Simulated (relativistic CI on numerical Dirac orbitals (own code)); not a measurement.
Computed by Dirac-Coulomb-Breit CI, KLI orbitals optimised for each configuration, model QED, unscaled Slater integrals (own radial code, finite nucleus).

The strongest absorption lines from the ground level of an ion, among the configurations computed and to levels below about 3900 eV (vacuum wavelength in Å, gf): 3.8816 (0.12), 5.9008 (0.0018), 6.8514 (0.00081), 8.9096 (2.7), 9.5148 (1.2), 9.5421 (1.4), 9.8260 (0.034), 57.373 (0.13).

Q: Which ion is it?
A. Fl LXXXVI
B. Fl LXXXII
C. Bh LXXVII
D. Fl LXXXIV

A: D. Fl LXXXIV has 31 electrons and the ground level 4s2.4p 2P°_1/2; the strongest line goes to 4s2.4d 2D_3/2. The pattern of lines fixes the number of electrons, and along that sequence the line energies rise steadily with the charge (about as its square where n changes within one kind of shell, about linearly where n is kept but much faster in heavy ions where fine structure, which grows about as Z⁴, sets the gap, and irregularly where shells cross), which fixes Z. Configurations outside the model, such as inner-shell arrays, can give stronger lines. At this charge energies of transitions that change n are usually good to better than 1 %, and those within a shell (Δn = 0) to a few per cent.

LS names give the leading component of a level, which can be under half, so a name can repeat, a term be missing and a line seem to break the LS rules.

The calculation behind this needed 0.49 s of wall time on one thread (processor not recorded).
